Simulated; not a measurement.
Reaction (cleavage of the Si–B bond): `[SiH3]BOC[SiH3]` + `C[Si](O)(O)Br` → `C[Si](O)(Br)O[SiH3]` + `BOC[SiH3]`

Program: an electronic-structure code. Geometries: PBE0-D4/def2-TZVP. ΔE: electronic, gas phase. CCSD(T)/CBS is the MP2 limit (def2-TZVPP, def2-QZVPP) plus CCSD(T) − MP2 in def2-TZVPP, frozen cores. DFT in def2-TZVPP. B3LYP here is the variant with VWN-RPA as its local correlation; programs differ in this. For Br outer-core shells are correlated without core-valence functions, which leaves a few kJ/mol of doubt a bond. Scalar relativity is left out up to krypton. One conformer a species, not always the lowest.

| level | ΔE (kcal/mol) |
| --- | --- |
| PBE0-D4 | -27.0 |
| B3LYP | -30.8 |
| SCS-MP2/def2-TZVPP | -34.1 |
| HF/CBS(def2) | -39.0 |

(1) What does CCSD(T)/CBS give? (An estimate is asked.)

Largest T1 diagnostic among the species: 0.015.

Results:

(1) The calculation gave: -31.3 kcal/mol. The listed levels differ from it by 4.3, 0.5, -2.8, -7.7 kcal/mol.

The D4 term adds −0.7 kcal/mol with B3LYP and −0.5 kcal/mol with PBE0; it sums over pairs of atoms, weighted by their polarisabilities, and B3LYP, whose exchange is more repulsive, gets the larger term. From PBE to PBE0 (25 % exact exchange), in def2-TZVPP and without D4, ΔE moves by −2.4 kcal/mol.

CCSD(T)/CBS has its own doubt, a few kJ/mol and more with outer-core shells, so smaller differences from it don't rank the levels.

Wall-clock times of runs on species here (10 to 14 atoms): PBE0-D4/def2-TZVPP single point (4 runs), 3.6 to 14 s each on 2 to 4 threads, plus one NVIDIA H100 GPU for one of the runs; CCSD(T)/def2-TZVPP single point (4 runs), 9 s to 18 min each on 2 to 4 threads, plus one NVIDIA H100 GPU for 2 of the runs. They ran on AMD EPYC 7R13 or Arm Neoverse V1 (where recorded). Some hosts and some GPUs were shared, and the program was a development build.
